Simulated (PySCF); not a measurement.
# Ac⁷⁵⁺: ionisation energy

Ac⁷⁵⁺ [Ne] 3s2 3p2 (3P) → Ac⁷⁶⁺ [Ne] 3s2 3p1 (2P), as a difference of total energies. Calculation: PySCF 2.14, in an uncontracted even-tempered set (17 s from 25 bohr⁻², ratio 2.5; 12 p from 33 bohr⁻², ratio 2.5; 4 d from 120 bohr⁻², ratio 2.7; 4 f from 190 bohr⁻², ratio 2.7); scalar relativity by spin-free X2C-1e. Correlated levels: outer shells: 1s2 frozen; virtual orbitals above 40 to 60 times the deepest correlated orbital energy dropped. The calculations carry no spin-orbit coupling.

```csv
method,ionisation energy (eV)
UHF,9886.8
LDA,9887.0
PBE,9889.0
PBE0,9888.8
r2SCAN,9889.9
MN15,9902.9
BLYP,9890.2
MP2 (outer shells),9887.7
SCS-MP2 (outer shells),9887.5
```

Spin-orbit coupling is strong in these open shells (close to jj coupling). The scalar numbers leave it out and a first-order estimate fails, so it can dominate the gap to the real levels.

Breit and QED terms and the two-electron picture change are absent.

For comparison: 10480 ± 100 eV (theoretical estimate listed by NIST; NIST Atomic Spectra Database, ionization energies).
